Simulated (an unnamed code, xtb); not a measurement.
One start relaxed at several levels (xtb for GFN2-xTB, else the unnamed code in def2-TZVP; correlated levels with the program's default frozen cores; the unnamed code runs unrestricted): GaH4, start shape: square planar.

```xyz
5

Ga     0.0000     0.0000     0.0000
H     -0.0796     1.1093    -1.0182
H     -1.4318     0.2598     0.3949
H      0.0796    -1.1093     1.0182
H      1.4318    -0.2598    -0.3949
```
Charge 0, spin multiplicity 2.

The start has about D4h symmetry, which a relaxation tends to keep; saddle points are then followed down their imaginary modes, and whether a run stops on one can hang on numerical noise. Bonds are judged by distance (1.2 times the sum of covalent radii, 1.32 for bridging hydrogen, 1.5 where pieces are held stiffly; atoms across a flat four-ring of two O, N, S or halogen bridges, and doubly bridged s-block atoms, are not joined).

The multiplicity alone is fixed; the levels may sit in different spatial states.

| level | first stationary point | lowering from it (kcal/mol) | final structure | point group | Ga–H bonds (Å) | H–H bonds (Å) | lowest mode (cm⁻¹) | rough cost (core-s, shared machine) |
|---|---|---|---|---|---|---|---|---|
| GFN2-xTB | first-order saddle, 392i cm⁻¹ | 5.8 | same bonds, four-coordinate with largest angles of 130° and 130° | D2d | 1.568 | - | 347 | - |
| HF | saddle of order 3, 823i, 823i, 556i cm⁻¹ | 30.7 | separated GaH3 + H (closest contact H···H 5.1 Å), [GaH3].[H] | C2v | 1.576 | - | - | 20 |
| r2SCAN0 | saddle of order 3, 747i, 131i, 131i cm⁻¹ | 33.3 | lost Ga–H; formed H–H, centre pyramidal, angles summing to 310° (bonds: 3 Ga–H, 1 H–H); an H2 unit (H–H 0.75 Å) sits side-on at Ga | Cs | 1.576 to 2.258 | 0.753 | 151 | 100 |
| MP2 | first-order saddle, 728i cm⁻¹ (smaller imaginary values count as noise) | 9.2 | same bonds, four-coordinate with largest angles of 142° and 142° | D2d | 1.590 | - | 596 | 30 |
| CCSD(T) | saddle of order 3, 794i, 283i, 283i cm⁻¹ | 38.9 | ? | Cs | ? | ? | ? | 1000 |

**Question.** Estimate the withheld CCSD(T) entries.

**Answer.** 
- CCSD(T), final structure: complex of GaH2 + H2 (closest contact Ga···H 2.4 Å), [GaH2].[H][H]; an H2 unit (H–H 0.75 Å) sits side-on at Ga
- CCSD(T), Ga–H bonds (Å): 1.583
- CCSD(T), H–H bonds (Å): 0.750
- CCSD(T), lowest mode (cm⁻¹): 103

GFN2-xTB: This xTB method has no spin polarisation; the multiplicity only sets the occupations.
HF, r2SCAN0: At the end point <S²> = 0.75.
HF, CCSD(T): At the end point: Which piece holds the spin is not read from the run.
HF, CCSD(T): At the end point: Distances between the pieces and their soft modes are only loosely converged.
MP2: Another start of this set ends 11.1 kcal/mol lower at this level (GaH3 + H, closest contact Ga···H 2.48 Å; C3v).
MP2: At the end point <S²> of the reference = 0.80.
CCSD(T): At the end point <S²> of the reference = 0.75.
